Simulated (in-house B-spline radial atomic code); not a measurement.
Successive ionisation energies of meitnerium; each step leads to the configuration of the next row (after the last: [Rn] 5f6). Dirac energy differences include first-order Breit, QED and recoil terms. NIST's values go from ground level to ground level; the uncertainty of those that are theory runs from under 0.1 % in few-electron ions to several per cent in heavy many-electron ones. Computed with a radial B-spline atomic code at the basis-set limit: Dirac-Hartree-Fock, average of the configuration, finite nuclei.

For ions that NIST doesn't list, the configuration is carried over from the isoelectronic series.

```
  ion      configuration  ionisation energy (eV)  tabulated value (eV)    tabulated kind  computed minus tabulated (eV)  highest orbital  largest mean radius (bohr)
   Mt  [Rn] 5f14 6d7 7s2                     8.9                     -                 -                              -            6d5/2                      2.7739
  Mt+  [Rn] 5f14 6d6 7s2                    19.1                     -                 -                              -            7s1/2                      2.5839
 Mt2+  [Rn] 5f14 6d5 7s2                    27.8                     -                 -                              -            7s1/2                      2.4432
 Mt3+  [Rn] 5f14 6d5 7s1                    37.4                     -                 -                              -            7s1/2                      2.3566
 Mt4+      [Rn] 5f14 6d5                    50.9                    50  tabulated theory                            0.9            6d5/2                      1.7347
 Mt5+      [Rn] 5f14 6d4                    64.0                     -                 -                              -            6d5/2                      1.6786
 Mt6+      [Rn] 5f14 6d3                       ?                     -                 -                              -                ?                           ?
 Mt7+      [Rn] 5f14 6d2                    92.0                    94  tabulated theory                           -2.0            6d5/2                      1.5875
 Mt8+      [Rn] 5f14 6d1                   106.7                   109  tabulated theory                           -2.3            6d5/2                      1.5494
 Mt9+          [Rn] 5f14                   184.6                   187  tabulated theory                           -2.4            6p3/2                      1.2356
Mt10+          [Rn] 5f13                   210.4                   202  tabulated theory                            8.4            6p3/2                        1.21
Mt11+          [Rn] 5f12                       ?                     ?  tabulated theory                              ?                ?                           ?
Mt12+          [Rn] 5f11                   264.2                   257  tabulated theory                            7.2            6p3/2                       1.164
Mt13+          [Rn] 5f10                   292.2                   289  tabulated theory                            3.2            6p3/2                      1.1432
Mt14+           [Rn] 5f9                   320.8                   318  tabulated theory                            2.8            6p3/2                      1.1236
Mt15+           [Rn] 5f8                       ?                     ?  tabulated theory                              ?                ?                           ?
Mt16+           [Rn] 5f7                   380.0                   386  tabulated theory                           -6.0            6p3/2                      1.0877
```

(1) Fill in the row of Mt6+.

(2) Fill in the row of Mt11+.

(3) Fill in the row of Mt15+.

(4) Where is the largest jump?

Where a p, d or f electron is removed, the computed value is a mean over both j, so it misses the tabulated one by a part of the spin-orbit splitting; averaging over terms and missing correlation add to the gap, relatively most at low charge.

Results:

(1) ionisation energy (eV): 77.7; highest orbital: 6d5/2; largest mean radius (bohr): 1.6301.

(2) ionisation energy (eV): 237.0; tabulated value (eV): 235.9; computed minus tabulated (eV): 1.1; highest orbital: 6p3/2; largest mean radius (bohr): 1.1862.

(3) ionisation energy (eV): 350.1; tabulated value (eV): 346; computed minus tabulated (eV): 4.1; highest orbital: 6p3/2; largest mean radius (bohr): 1.1052.

(4) From Mt to Mt+, by a factor of 2.13 (8.9342 to 19.054 eV); the highest orbital goes from 6d5/2 to 7s1/2.

Timing: 18 timed runs behind this needed 0.96 to 2.8 s of wall time each (median 1.9 s), on one thread (processor not recorded).
